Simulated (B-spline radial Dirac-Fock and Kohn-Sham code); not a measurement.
## Electron momentum distribution of Th⁸⁶⁺: Compton profiles

System: thorium as Th⁸⁶⁺, configuration 1s2 2s2.

Method: the impulse approximation on relativistic Hartree-Fock (Dirac-Fock) wave functions, averaged over the configuration. Computed with a B-spline atomic structure program. pz is in atomic units of momentum; subshell profiles are per electron, for a selection of subshells; open shells are spread over both j values by their weights.

```csv
pz,J total,J 1s1/2,J 2s1/2
0,0.06773,0.00764,0.0262
1.1,0.06754,0.00764,0.0261
1.6,0.06733,0.00764,0.0260
2.3,0.06691,0.00763,0.0258
3.3,0.06606,0.00762,0.0254
4.6,0.06454,0.00760,0.0247
6.6,0.06138,0.00755,0.0231
9.3,0.05590,0.00746,0.0205
13,0.04714,0.00729,0.0163
19,0.03326,0.00691,0.00972
26,0.02158,0.00636,0.00443
37,0.01309,0.00534,0.00120
53,0.009136,0.00388,0.000690
75,0.005821,0.00232,0.000587
```

J(0) = 0.06773. The 2s1/2 subshell gives the largest part, 77 %.

Mean momentum ⟨p⟩ by subshell (a.u.): 1s1/2 107, 2s1/2 39.9.
